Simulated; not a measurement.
Reactions of `NCBO`.

Computed with an electronic-structure code on PBE0-D4/def2-TZVP structures; ΔE is electronic, products minus reactants. CBS: MP2 limit from def2 TZ/QZ plus the TZ coupled-cluster correction, frozen cores. This one scheme is used for every species. For Ga outer-core shells are correlated without core-valence functions, which leaves a few kJ/mol of doubt a bond. Scalar relativity is left out up to krypton. Each species was taken in one conformer, which may not be the lowest. Close contacts that the SMILES don't draw, and that count in the energies: Ga···O 2.21 Å in `OB[NH][GaH2]`.

Task: Order these by ΔE at CCSD(T)/CBS, lowest first. (Estimate.)
A. `NCBO` + `O[SiH2]N[SiH2][AlH2]` → `OBN[SiH2]O` + `NC[SiH2][AlH2]`
B. `NCBO` + `OCO` → `NCOCO` + `BO`
C. `NCBO` + `[NH2][GaH2]` → `OB[NH][GaH2]` + CH₃NH₂
D. `NCBO` + `[SiH3]SS` → `OBS[SiH3]` + `NCS`
E. `NCBO` + `BS` → `OBBS` + CH₃NH₂
F. `NCBO` + H₂ → `BO` + CH₃NH₂
G. `NCBO` + CH₃OH → `COBCN` + H₂O

Result: C (-0.87 eV), D (-0.47 eV), A (-0.29 eV), F (-0.02 eV), G (+0.08 eV), E (+0.40 eV), B (+0.85 eV).

Largest T1 diagnostic: 0.016, for `OBBS`.

Wall-clock times of runs on species here (2 to 13 atoms): PBE0-D4/def2-TZVP relaxation (19 runs), 0.15 to 85 s each; PBE0-D4/def2-TZVP vibrational analysis (13 runs), 0.15 s to 2.4 min each. They ran on 2 to 4 threads of various AMD EPYC and Arm Neoverse processors (where recorded). Some hosts were shared, and the program was a development build.
